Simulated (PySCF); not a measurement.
Simulated outer-valence photoelectron spectrum of `CSBP` (CH6BPS). Computed with EOM-IP-CCSD/aug-cc-pVDZ in PySCF, restricted Hartree–Fock reference, frozen core, non-relativistic, gas phase, PBE0-D3(BJ)/def2-SVP geometry.

Each root has a Gaussian of 0.5 eV full width with its one-hole share as area; cross sections and vibrations are left out, and the highest printed point is 100.

```tsv
ionisation energy (eV)	intensity
8.6	1
8.8	7
9.0	32
9.2	59
9.4	44
9.6	19
9.8	29
10.0	56
10.2	48
10.4	18
10.6	8
10.8	28
11.0	56
11.2	48
11.4	22
11.6	28
11.8	56
12.0	50
12.2	18
12.4	3
12.6	4
12.8	23
13.0	58
13.2	77
13.4	76
13.6	53
13.8	18
14.0	3
14.2	0
14.4	1
14.6	9
14.8	45
15.0	98
15.2	100
15.4	47
15.6	10
15.8	1
```

**Question.** Where are the maxima, and how many lines lie under the curve?

**Answer.** 6 maxima, at 9.2, 10.1, 11.1, 11.9, 13.3 and 15.1 eV, from 8 lines. At this width some lines have no maximum of their own.

**Question.** List the lines with their holes.

**Answer.** 
```
E (eV)  leading hole (HF orbital)  area  Koopmans (eV)
  9.23                       HOMO  0.95           9.70
 10.07                     HOMO-1  0.95          10.61
 11.06                     HOMO-2  0.95          11.78
 11.87                     HOMO-3  0.95          12.84
 13.10                     HOMO-4  0.94          14.07
 13.47                     HOMO-5  0.94          14.37
 15.02                     HOMO-6  0.94          16.26
 15.18                     HOMO-7  0.94          16.42
```

The widest gap, 1.55 eV, lies between 13.47 and 15.02 eV. Only orbitals with −ε under 21 eV, eight at most, were ionised, so the high end of the curve may lack lines.

Time: 3.2 min. Hardware: Arm Neoverse V2, one thread, shared host.

The values belong to the conformer `[CH3:1][S:2][BH:3][PH2:4]`: C1–S2–B3–P4 6°, H–P4–B3–S2 -146°, H–P4–B3–S2 -47°.
